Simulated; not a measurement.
Isolated molecules relaxed with PBE0-D4/def2-TZVP; ΔE leaves out vibrations. CCSD(T)/CBS adds triple-zeta CCSD(T) − MP2 to the extrapolated MP2 energy (def2 sets, frozen cores). This one scheme is used for every species. Functionals use def2-TZVPP. B3LYP here is the variant with VWN-RPA as its local correlation; programs differ in this. Each species was taken in one conformer, which may not be the lowest.

`BC(=C)O[SiH2]F` + `C=N` → `BN=C` + `C=CO[SiH2]F`  (ligand exchange at a B–C bond)

`BC(=C)O[SiH2]F`:

Z-matrix (Å, degrees):
```
Si
O 1 1.640
F 1 1.589 2 104.5
H 1 1.479 2 111.5 3 116.4
H 1 1.479 2 111.5 3 -116.4
C 2 1.369 1 126.9 3 -180.0
C 6 1.342 2 118.1 1 -180.0
B 6 1.536 2 121.9 1 0.0
H 7 1.081 6 119.2 2 -180.0
H 7 1.085 6 122.0 2 0.0
H 8 1.192 6 119.3 2 180.0
H 8 1.199 6 120.8 2 -0.0
```

`C=N`:

```xyz
5

C     0.385    0.039   -0.049
N    -0.734    0.424    0.387
H     0.553   -0.880   -0.622
H     1.266    0.653    0.149
H    -1.470   -0.237    0.135
```

`BN=C`:

Cartesian coordinates in Å:
```
B 0.818 -0.119 1.006
N -0.030 0.004 -0.037
C -0.810 0.118 -0.996
H 1.971 0.157 0.844
H 0.386 -0.501 2.055
H -1.345 1.052 -1.187
H -0.991 -0.711 -1.685
```

`C=CO[SiH2]F`:

```xyz
10

C    -0.690   -1.268    1.529
C    -0.318   -0.221    0.813
O     0.374   -0.343   -0.352
Si    0.689    0.847   -1.428
F    -0.572    1.092   -2.369
H    -0.469   -2.278    1.208
H    -1.228   -1.118    2.454
H    -0.535    0.800    1.124
H     1.805    0.371   -2.263
H     0.945    2.119   -0.715
```

```json
{"level": "ωB97X-V", "ΔE (kJ/mol)": "-98.1", "difference from CCSD(T)/CBS": "-3.5"}
{"level": "ωB97M-V", "ΔE (kJ/mol)": "-100.3", "difference from CCSD(T)/CBS": "-5.7"}
{"level": "B2PLYP", "ΔE (kJ/mol)": "-105.7", "difference from CCSD(T)/CBS": "-11.1"}
{"level": "PBE", "ΔE (kJ/mol)": "-117.1", "difference from CCSD(T)/CBS": "-22.5"}
{"level": "PBE0", "ΔE (kJ/mol)": "-109.0", "difference from CCSD(T)/CBS": "-14.4"}
{"level": "B3LYP", "ΔE (kJ/mol)": "-113.9", "difference from CCSD(T)/CBS": "-19.3"}
{"level": "SCS-MP2/def2-TZVPP", "ΔE (kJ/mol)": "-93.6", "difference from CCSD(T)/CBS": "1.0"}
{"level": "SCS-MP2/def2-QZVPP", "ΔE (kJ/mol)": "-93.9", "difference from CCSD(T)/CBS": "0.7"}
{"level": "HF/CBS(def2)", "ΔE (kJ/mol)": "-90.7", "difference from CCSD(T)/CBS": "3.9"}
{"level": "CCSD/CBS(def2)", "ΔE (kJ/mol)": "-94.7", "difference from CCSD(T)/CBS": "-0.1"}
{"level": "CCSD(T)/CBS", "ΔE (kJ/mol)": "-94.6", "difference from CCSD(T)/CBS": "0"}
```

Largest T1 diagnostic among the species: 0.016.

From PBE to PBE0 (25 % exact exchange), in def2-TZVPP and without D4, ΔE moves by +8.1 kJ/mol. In def2-TZVPP, CCSD(T) changes the Hartree–Fock value by −3.6 kJ/mol (the triples alone add +0.1 kJ/mol) and MP2 changes it by −5.3 kJ/mol. The D4 term adds +5.6 kJ/mol with B3LYP and +3.0 kJ/mol with PBE0; it sums over pairs of atoms, weighted by their polarisabilities, and B3LYP, whose exchange is more repulsive, gets the larger term.

CCSD(T)/CBS has its own doubt, a few kJ/mol and more with outer-core shells, so smaller differences from it don't rank the levels.

Wall-clock times of runs on species here (5 to 12 atoms): PBE0-D4/def2-TZVPP single point (4 runs), 0.8 to 2.9 s each on 2 to 4 threads; wB97X-V/def2-TZVPP single point (4 runs), 3 to 7.5 s each on 2 to 4 threads; wB97M-V/def2-TZVPP single point (4 runs), 3.5 to 11 s each on 2 to 4 threads; PBE0-D4/def2-TZVP relaxation (4 runs), 8 to 33 s each on 2 to 4 threads; CCSD(T)/def2-QZVPP single point, 21 s on 2 threads; CCSD(T)/def2-TZVPP single point (4 runs), 2.5 s to 3.8 min each on 2 to 4 threads. They ran on Arm Neoverse V1 or Arm Neoverse V2 (where recorded). Some hosts were shared, so the times are rough. The program was a development build.
